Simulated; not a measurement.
Q: The actinium ion Ac3+, 86 electrons, occupied as [Rn]. Calculated with a radial shooting solver on a logarithmic mesh with Libxc functionals: Dirac Kohn-Sham, LDA (Slater exchange, Perdew-Wang correlation), spin-unpolarised, spherical densities, point nucleus.

Spin-orbit splittings of the eigenvalues, e(l+1/2) - e(l-1/2), with zeta = 2 splitting/(2l+1) and mean radii in bohr:

| shell | occ. | splitting (eV) | zeta (eV) | <r> j=l-1/2 | <r> j=l+1/2 |
|---|---|---|---|---|---|
| 2p | 6 | 3248 | 2165 | 0.04834 | 0.05816 |
| 3p | 6 | 741.6 | 494.4 | 0.1456 | 0.1633 |
| 3d | 10 | ? | ? | 0.1411 | 0.1464 |
| 4p | 6 | 190.2 | 126.8 | 0.3366 | 0.3727 |
| 4d | 10 | 35.25 | 14.10 | 0.3712 | 0.3822 |
| 4f | 14 | 8.881 | 2.537 | 0.3761 | 0.3817 |
| 5p | 6 | 42.99 | 28.66 | 0.7472 | 0.8280 |
| 5d | 10 | 6.214 | 2.486 | 0.9445 | 0.9742 |
| 6p | 6 | 7.138 | 4.758 | 1.775 | 1.984 |

Estimate the 3d splitting.

A: 153.0 eV (zeta = 61.21 eV).

The run behind this took 0.24 s (wall time) on one thread (processor not recorded).
